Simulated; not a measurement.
## Ligand exchange: AuCl + BH2(OH) → AuOH + BH2Cl

Species: AuCl (gold monochloride), singlet; BH2(OH), singlet; AuOH `[OH][Au]`, singlet; BH2Cl `BCl`, singlet. The partners trade Cl for OH: Au–Cl and B–OH bonds give way to Au–OH and B–Cl.

Shapes, held fixed at every level: PBE0-D4/def2-TZVP. Programs: an electronic-structure code. The zero-point and thermal change to 298 K, harmonic and unscaled (PBE0-D4/def2-TZVP), is -6.9 kJ/mol.

```
                level                   kind  ΔH(298 K) (kJ/mol)  less CCSD(T)/def2-TZVPP core time (sum over the molecules)
          HF/def2-SVP           Hartree–Fock              +219.9                    +53.4                                  –
     SPW92/def2-TZVPP                    LDA              +164.1                     -2.4                              5.1 s
    PBE-D4/def2-TZVPP                    GGA              +154.7                    -11.8                              6.6 s
  B3LYP-D4/def2-TZVPP          global hybrid              +169.2                     +2.7                              9.1 s
   PBE0-D4/def2-TZVPP          global hybrid              +172.5                     +6.0                              6.7 s
r2SCAN0-D4/def2-TZVPP          global hybrid              +177.1                    +10.6                               12 s
   CCSD(T)/def2-TZVPP  coupled cluster or CI              +166.5                      0.0                               27 s
```

The highest level, CCSD(T)/def2-TZVPP, gives ΔH(298 K) = +166.5 kJ/mol; the levels span +154.7 to +219.9. The column of differences is taken from that level and isn't an error. No measured value is set beside it here. T1 is large for AuCl, AuOH, so single-reference values are less sure there. For atoms past krypton def2 sets carry core potentials with scalar relativity. Correlated rows may include outer-core shells of Au, which these sets cover unevenly. Core time is wall time times threads, on shared x86 and Arm servers, and rough.

Time and hardware: 32 timed runs behind this (inputs of 2 to 5 atoms) took 0.25 to 13 s of wall time each (median 1.1 s), on 2 threads of AMD EPYC 7R13 (where recorded). For example: CCSD(T)/def2-SVP single point (4 runs), 0.25 to 1.7 s each; PBE-D4/def2-TZVPP single point (4 runs), 0.6 to 1.1 s each; r2SCAN0-D4/def2-TZVPP single point (4 runs), 1 to 2.1 s each; PBE0-D4/def2-TZVP vibrational analysis (4 runs), 3.1 to 13 s each. The times give a sense of scale, and aren't a controlled comparison. Some hosts were shared, and the program was a development build.
